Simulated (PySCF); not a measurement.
C₄H₁₂F₂In₂, singlet, geometry from GFN2-xTB (such geometries of metal compounds can be far from the true shape) (all electrons, no relativity).

PySCF was given this input:
```python
from pyscf import gto, scf, dft

mol = gto.M(
    atom='''
In    1.79035788    0.02237024    0.00445759
In   -1.79104064   -0.02226918   -0.00484948
F    -0.02193029    1.43187492   -0.00111570
C     2.17217917    0.03597530    2.19858615
H     1.95626917   -0.96025016    2.57440356
H     1.48250899    0.76045410    2.62248866
H     3.20046094    0.31195109    2.41309756
C     2.17228352    0.01943389   -2.18983327
H     1.94302895   -0.97601828   -2.55982747
H     3.20421780    0.28028559   -2.40597769
H     1.49241008    0.75052734   -2.61828776
F     0.02157784   -1.43220082    0.00920110
C    -2.18397956   -0.02045152    2.18739551
H    -3.20134597   -0.33560686    2.40053689
H    -2.01096435    0.98841742    2.55161055
H    -1.46755351   -0.71068089    2.62405194
C    -2.15680620   -0.03527045   -2.20189864
H    -1.45667753   -0.75230007   -2.62148869
H    -1.94713002    0.96368677   -2.57416410
H    -3.18065827   -0.32060784   -2.42550740
''',
    basis='sto-3g',
    verbose=4,
)

mf = dft.RKS(mol)
mf.xc = 'camb3lyp'
mf.grids.atom_grid = (99, 590)
mf.grids.prune = None
mf.kernel()
```

Estimate the dipole moment that CAMB3LYP/STO-3G (PySCF) returns for this input.

0.01 D

Predict the number of basis functions from CAMB3LYP/STO-3G.

96

Give the HOMO-LUMO gap at the level CAMB3LYP/STO-3G.

10.18 eV

Give the Mulliken (on the basis functions themselves) charges in atom order at the level CAMB3LYP/STO-3G.

In1 0.61, In2 0.61, F3 -0.22, C4 -0.38, H5 0.06, H6 0.06, H7 0.06, C8 -0.38, H9 0.06, H10 0.06, H11 0.06, F12 -0.22, C13 -0.38, H14 0.06, H15 0.06, H16 0.06, C17 -0.38, H18 0.06, H19 0.06, H20 0.06

Estimate the total energy that CAMB3LYP/STO-3G returns for this input.

-11724.5707 Eh

Predict the HOMO energy from CAMB3LYP/STO-3G.

-5.66 eV

Roughly what does it cost on one core?

roughly 3 core-minutes.
